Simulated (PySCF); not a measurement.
How the electrostatic solvation energy scales with the dielectric constant

System: n-propylsilanol, C$_{3}$H$_{10}$OSi (SMILES CCC[SiH2]O), singlet, at a GFN2-xTB geometry. Level: M062X/6-31G in PySCF. Sums are taken with unrounded values, so a last digit can differ.

IEF-PCM at a fixed geometry gives E(solvent) - E(gas) = -6.31 kcal/mol in water (ε = 78.3553). Other solvents: dimethylsulfoxide (ε = 46.826), acetonitrile (ε = 35.688), dichloromethane (ε = 8.93), toluene (ε = 2.3741).

Estimate the other solvents by scaling with f(ε) = (ε - 1)/(2ε + 1) (Onsager, for a dipole).

f = 0.4905 for water; each estimate is -6.31 × f(ε)/0.4905.
| solvent | f(ε) | estimate (kcal/mol) | IEF-PCM run (kcal/mol) |
|---|---|---|---|
| dimethylsulfoxide | 0.4842 | -6.23 | -6.22 |
| acetonitrile | 0.4793 | -6.17 | -6.15 |
| dichloromethane | 0.4205 | -5.41 | -5.29 |
| toluene | 0.2390 | -3.08 | -2.86 |
The scaling leaves out higher multipoles, the cavity's shape and the solute's polarisation. Cavity and dispersion terms are in neither column.
